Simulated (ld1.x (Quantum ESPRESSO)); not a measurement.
PBEsol PAW dataset for Ra, scalar-relativistic all-electron reference.

radium, PAW, made with ld1.x (Quantum ESPRESSO) 7.5 (PBEsol, scalar-relativistic). Core [Xe] 4f14 5d10, reference 6s2 6p6 6d0 7s0 7p0 (charge +2). Waves: 6s (bound): rcut 2.30, rcutus 2.75 bohr; 7s (bound, empty): rcut 2.30, rcutus 2.75 bohr; 6p (bound): rcut 3.15, rcutus 3.60 bohr; 7p (bound, empty): rcut 3.15, rcutus 3.60 bohr; 6d (bound, empty): rcut 2.35, rcutus 2.75 bohr; 6d channel at -0.2 Ry: rcut 2.35, rcutus 2.75 bohr; 5f channel at 0.1 Ry: rcut 2.45, rcutus 3.20 bohr; 5f channel at 2.2 Ry: rcut 2.45, rcutus 3.20 bohr. Local part: all-electron potential smoothed inside 2.15 bohr (lloc = -1). Core correction: a·sin(br)/r model core inside 1.35 bohr. Augmentation charge: BESSEL, radius 2.25 bohr.

Does the generator finish with these settings?

Yes, a potential is produced and its reference levels are reproduced.

Is the overlap operator S = 1 + Σ q|β⟩⟨β| positive definite (Bessel basis up to 400 Ry)?

No: its lowest eigenvalue is -0.188, in the p channel, so the generalised eigenproblem breaks down once the basis is large enough.

Tests: 6s2 6p6 6d0 7s2 7p0; 6s2 6p6 6d0 7s1 7p0; 6s2 6p6 6d0 7s1.5 7p0; 6s2 6p6 6d0 7s1 7p1; 6s2 6p6 6d0.5 7s1.5 7p0; 6s2 6p5 6d0 7s2 7p0; 6s2 6p6 6d1 7s0 7p0. Which has the largest error in its energy relative to the reference configuration, and how large is it?

6s2 6p5 6d0 7s2 7p0, with +43 meV (all-electron minus pseudo) on +5.29 eV.

The ghost test of this file was not conclusive. Its overlap operator is not positive definite in a basis up to 400 Ry (lowest eigenvalue p -0.19), so the file is unfit for use: the generalised eigenproblem breaks down once the basis is large enough, and its test numbers describe a broken file.

Cost: the run behind this took 7.8 s on one thread (processor not recorded).
